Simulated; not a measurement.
The numbers below are computed, except where a source is named.
P+, 14 electrons, occupied as [Ne] 3s2 4s2 (not the ground configuration).

Level of theory: Dirac Kohn-Sham, BLYP, spin-unpolarised, spherical densities, finite nucleus; Fermi nuclear charge, rms radius 3.1889 fm (a radial shooting solver on a logarithmic mesh with Libxc functionals).

Energy parts (eV):
| part | energy |
|---|---|
| total | -9276.230 |
| kinetic | 9312.000 |
| electron-nucleus | -21844.464 |
| Hartree | 3869.423 |
| exchange-correlation | -613.189 |

Orbitals (lengths in bohr, moments of r in powers of bohr; r(90%) holds 90 % of the orbital's charge):
| orbital | occ. | eigenvalue (eV) | r(90%) | <r^4> | small-component weight |
|---|---|---|---|---|---|
| 1s1/2 | 2 | -2109.900 | 0.185 | 0.0005396 | 2.83e-03 |
| 2s1/2 | 2 | -197.2153 | 0.816 | 0.1889 | 4.19e-04 |
| 2p1/2 | 2 | -148.6530 | 0.807 | 0.1860 | 3.98e-04 |
| 2p3/2 | 4 | -147.7274 | 0.810 | 0.1890 | 3.96e-04 |
| 3s1/2 | 2 | -31.7914 | 2.53 | 17.53 | 7.40e-05 |
| 3p1/2 | 0 | -21.8604 | 2.91 | 30.34 | 6.02e-05 |
| 3p3/2 | 0 | -21.7717 | 2.92 | 30.67 | 5.99e-05 |
| 3d3/2 | 0 | -9.1718 | 4.20 | 128.6 | 2.85e-05 |
| 3d5/2 | 0 | -9.1686 | 4.20 | 128.7 | 2.85e-05 |
| 4s1/2 | 2 | -8.1322 | 6.20 | 636.7 | 1.82e-05 |

The highest occupied level is 4s1/2 at -8.132 eV. The configuration is held as typed, so some empty levels lie below it. Summed over all electrons, <r^2> = 50.93 bohr^2, which gives a Langevin (diamagnetic) susceptibility term of -40.3 x 10^-6 cm^3/mol. The electron density at the nucleus is 2398 e/bohr^3. The density falls to 0.001 e/bohr^3 at r = 5.39 bohr.

The run behind this took 0.11 s on one thread of Arm Neoverse N1. The host was shared with other jobs, which can slow a run.
